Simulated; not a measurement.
U LXXII, 21 electrons, occupied as [Ar] 3d3 (the NIST ground configuration).

All-electron calculation, Dirac Kohn-Sham, exchange-only PBE, spin-unpolarised, spherical densities, finite nucleus; open shells fill j = l - 1/2 first; Fermi nuclear charge, rms radius 5.8571 fm. Program: a radial shooting solver on a logarithmic mesh with Libxc functionals.

Energy parts (hartree):
| part | energy |
|---|---|
| total | -22371.5823 |
| kinetic | 28417.9066 |
| electron-nucleus | -52976.2048 |
| Hartree | 2451.2309 |
| exchange | -264.5150 |

Orbitals (lengths in bohr, moments of r in powers of bohr; <r^-3> diverges for s and p1/2; r(90%) holds 90 % of the orbital's charge):
| orbital | occ. | eigenvalue (hartree) | r(90%) | <1/r> | <r^-3> | <r^4> |
|---|---|---|---|---|---|---|
| 1s1/2 | 2 | -4459.615 | 0.0253 | 122.4 | - | 1.962e-07 |
| 2s1/2 | 2 | -998.0788 | 0.0889 | 31.16 | - | 0.00002584 |
| 2p1/2 | 2 | -972.3105 | 0.0769 | 31.10 | - | 0.00001470 |
| 2p3/2 | 4 | -829.9998 | 0.0901 | 22.94 | 35850 | 0.00002740 |
| 3s1/2 | 2 | -382.9901 | 0.207 | 11.95 | - | 0.0007698 |
| 3p1/2 | 2 | -372.6237 | 0.198 | 11.87 | - | 0.0006345 |
| 3p3/2 | 4 | -335.8502 | 0.219 | 9.662 | 10100 | 0.0009581 |
| 3d3/2 | 3 | -321.4556 | 0.192 | 9.521 | 1830 | 0.0005606 |
| 3d5/2 | 0 | -313.5888 | 0.198 | 9.075 | 1412 | 0.0006308 |

The highest occupied level is 3d3/2 at -8747.3 eV. The density falls to 0.001 e/bohr^3 at r = 0.48 bohr. Summed over all electrons, <r^2> = 0.2690 bohr^2, which gives a Langevin (diamagnetic) susceptibility term of -0.213 x 10^-6 cm^3/mol.

Run time: the calculation behind this took 0.06 s (wall time) on one thread (processor not recorded).
